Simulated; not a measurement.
`O[SiH2]C[SiH2]F` + `[NH2][GeH2][OH]` → `O[SiH2][NH][GeH2][OH]` + `C[SiH2]F`  (ligand exchange at the Si–C bond)

Computed with an electronic-structure code on PBE0-D4/def2-TZVP structures; ΔE is electronic, products minus reactants. CCSD(T)/CBS adds triple-zeta CCSD(T) − MP2 to the extrapolated MP2 energy (def2 sets, frozen cores). Functionals use def2-TZVPP. B3LYP here is the variant with VWN-RPA as its local correlation; programs differ in this. For Ge outer-core shells are correlated without core-valence functions, which leaves a few kJ/mol of doubt a bond. Scalar relativity is left out up to krypton. Each species was taken in one conformer, which may not be the lowest.

`O[SiH2]C[SiH2]F`:

```xyz
12

O    -2.143    1.654   -0.144
Si   -0.613    1.114   -0.442
C    -0.288   -0.555    0.337
Si    1.487   -1.088    0.393
F     2.113   -1.007   -1.082
H    -2.862    1.255   -0.634
H    -0.369    1.017   -1.906
H     0.283    2.128    0.163
H    -0.642   -0.515    1.376
H    -0.877   -1.323   -0.176
H     2.282   -0.188    1.266
H     1.629   -2.493    0.850
```

`[NH2][GeH2][OH]`:

Z-matrix (Å, degrees):
```
Ge
O 1 1.780
N 1 1.819 2 104.8
H 1 1.538 2 111.2 3 -115.1
H 1 1.549 2 106.5 3 123.0
H 2 0.959 1 112.2 3 -147.4
H 3 1.009 1 115.8 2 -150.0
H 3 1.009 1 117.0 2 77.3
```

`O[SiH2][NH][GeH2][OH]`:

Z-matrix (Å, degrees):
```
Si
N 1 1.729
O 1 1.638 2 108.4
H 1 1.484 2 113.5 3 -116.5
H 1 1.490 2 106.8 3 123.6
Ge 2 1.816 1 123.7 3 16.7
H 2 1.009 1 117.3 3 -138.1
H 3 0.968 1 114.5 2 30.2
O 6 1.800 2 104.2 1 -50.0
H 6 1.537 2 109.3 1 -167.5
H 6 1.537 2 112.5 1 65.8
H 9 0.960 6 113.5 2 159.2
```

`C[SiH2]F`:

Z-matrix (Å, degrees):
```
C
Si 1 1.853
H 1 1.094 2 110.1
H 1 1.092 2 111.0 3 -119.6
H 1 1.092 2 111.1 3 119.7
F 2 1.604 1 109.4 3 179.8
H 2 1.485 1 111.5 3 61.3
H 2 1.485 1 111.5 3 -61.7
```

```csv
level,ΔE (kJ/mol),difference from CCSD(T)/CBS
PBE-D4,-75.0,6.3
r2SCAN-D4,-80.9,0.4
PBE0-D4,-76.9,4.4
B3LYP-D4,-84.0,-2.7
ωB97X-V,-80.6,0.7
ωB97M-V,-81.5,-0.2
B2PLYP,-82.6,-1.3
PBE0,-74.9,6.4
B3LYP,-80.0,1.3
MP2/def2-TZVPP,-83.9,-2.6
CCSD(T)/def2-TZVPP,-82.6,-1.3
HF/def2-QZVPP,-83.4,-2.1
SCS-MP2/def2-QZVPP,-82.7,-1.4
HF/CBS(def2),-83.3,-2.0
MP2/CBS(def2),-82.5,-1.2
CCSD/CBS(def2),-80.9,0.4
CCSD(T)/CBS,-81.3,0
```

Largest T1 diagnostic among the species: 0.012.

The D4 term adds −3.9 kJ/mol with B3LYP and −2.0 kJ/mol with PBE0; it sums over pairs of atoms, weighted by their polarisabilities, and B3LYP, whose exchange is more repulsive, gets the larger term.

CCSD(T)/CBS has its own doubt, a few kJ/mol and more with outer-core shells, so smaller differences from it don't rank the levels.

Wall-clock times of runs on species here (8 to 12 atoms): PBE-D4/def2-TZVPP single point (4 runs), 1.8 to 2.8 s each on 2 to 4 threads, plus one NVIDIA H100 GPU for one of the runs; r2SCAN-D4/def2-TZVPP single point (4 runs), 3.2 to 5.5 s each on 2 to 4 threads, plus one NVIDIA H100 GPU for one of the runs; B97M-V/def2-TZVPP single point (2 runs), 5 to 8.5 s each on 2 threads; wB97M-V/def2-TZVPP single point (4 runs), 7 to 13 s each on 2 to 4 threads, plus one NVIDIA H100 GPU for one of the runs; PBE0-D4/def2-TZVP relaxation (4 runs), 10 to 56 s each on 2 to 4 threads, plus one NVIDIA H100 GPU for one of the runs; PBE0-D4/def2-TZVP vibrational analysis (2 runs), 59 to 89 s each on 2 threads. They ran on AMD EPYC 7R13 or Arm Neoverse V1. The hosts and some GPUs were shared, so the times are rough. The program was a development build.
